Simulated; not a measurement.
One elementary step

Start structure (AlN2H7O, closed shell), relaxed at PBE0-D4/def2-TZVP:

```
11
angstrom
Al 0.3798 0.1586 0.3194
O 0.6278 1.8345 0.1972
N 1.0514 -0.9866 -0.8513
N -0.5390 -0.3998 1.7169
H -1.9431 0.7854 -1.2187
H -1.6274 0.2187 -1.5926
H 1.1448 2.2546 -0.4853
H 0.9888 -1.9881 -0.7754
H 1.5959 -0.7373 -1.6594
H -0.9068 0.2149 2.4232
H -0.7721 -1.3550 1.9260
```

The step: AlN₂H₅O ([NH2][Al]([NH2])[OH]) + H₂ → AlN₂H₅ ([NH2][AlH][NH2]) + H₂O (still joined by a long Al–O bond); bonds formed: Al1–H6, O2–H5; bonds broken: H5–H6; bonds weakened to dative contacts: Al1–O2. Program: an electronic-structure code. Basis: def2-TZVPP and def2-QZVPP. Cores are frozen in the correlated methods. Extrapolation: Hartree–Fock as exp(−7.88 √X), correlation as X^−2.97. Energies below are by CCSD(T) at an estimated basis limit (MP2 extrapolated from triple and quadruple zeta, plus CCSD(T) − MP2 in triple zeta).

Problem. What are the electronic barrier and the energy of the step, from the start structure to the end structure? (Judge from chemistry; the value comes from the calculation.)

Solution. Computed: Barrier 1.248 eV; step energy 0.551 eV (uphill); reverse barrier, their difference, 0.697 eV. Barrier and step energy count from the start structure, the reverse barrier from the end structure.

The saddle point: One imaginary mode of 1148i cm⁻¹.
```
  pair  start (Å)  saddle (Å)  end (Å)
Al1–H6       2.77        1.78     1.59
 O2–H5       3.12        1.20     0.96
Al1–O2       1.70        1.87     2.03
 H5–H6       0.75        1.09     2.80
```

Zero-point energy (harmonic, PBE0-D4): ZPE is 2.076 eV at the start and 2.155 eV at the saddle, so the barrier goes from 1.248 to 1.327 eV.

No T1 diagnostic of these runs exceeds 0.012.

Labels in which every atom is bracketed show which atoms are joined, not bond orders.

For scale, one of the runs: CCSD(T)/def2-TZVPP, 233 basis functions, launched by `dft run in.yaml --threads 4 --pin off --events-out ev --progress --plain --max-ram 9574MiB`. Time: 100 s of wall clock on 4 CPU threads of an Intel Xeon; the host was shared. Peak host memory: 4.2 GiB.
